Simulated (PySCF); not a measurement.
Al(F)(Me)2(NH3) (C2H9AlFN), SMILES N.[CH3][Al]([CH3])[F] (of its parts, which are bonded in the computed structure), neutral, multiplicity 1. Atoms are numbered in the order given.

```xyz
14

Al    -0.1394     0.1567     0.1438
F      0.5268     1.6612    -0.2819
C      0.3792    -0.5130     1.9188
H     -0.1751     0.0104     2.7169
H      1.4508    -0.3581     2.1342
H      0.1673    -1.5886     2.0526
C     -1.9130    -0.2172    -0.6194
H     -2.7016     0.3319    -0.0766
H     -2.1893    -1.2851    -0.5645
H     -1.9934     0.0910    -1.6764
N      1.1020    -0.9276    -1.1027
H      0.9590    -1.9370    -1.0577
H      2.0780    -0.7414    -0.8670
H      0.9643    -0.6373    -2.0720
```

Coordinates come from a PBE0-D3(BJ)/def2-SVP optimisation. The structure was generated by enumeration; whether it is a known compound was not checked.

Computed with CAM-B3LYP/def2-TZVP in PySCF.

Atomic charges (e):

| atom | IAO | Löwdin | Mulliken |
|---|---|---|---|
| Al1 | 1.19 | -0.21 | 0.64 |
| F2 | -0.61 | -0.07 | ___ |
| C3 | -0.83 | -0.50 | ___ |
| H4 | 0.15 | 0.13 | 0.12 |
| H5 | 0.13 | 0.13 | 0.11 |
| H6 | 0.13 | 0.13 | 0.11 |
| C7 | -0.83 | -0.50 | ___ |
| H8 | 0.15 | 0.13 | 0.12 |
| H9 | 0.13 | 0.13 | 0.11 |
| H10 | 0.13 | 0.13 | 0.11 |
| N11 | -0.63 | -0.05 | ___ |
| H12 | 0.29 | 0.18 | 0.27 |
| H13 | 0.30 | 0.19 | 0.28 |
| H14 | 0.30 | 0.19 | 0.28 |

Complete the blanks. (The exact figures need the calculation; the answer reports its results.)


- F2, Mulliken: -0.40
- C3, Mulliken: -0.61
- C7, Mulliken: -0.61
- N11, Mulliken: -0.53
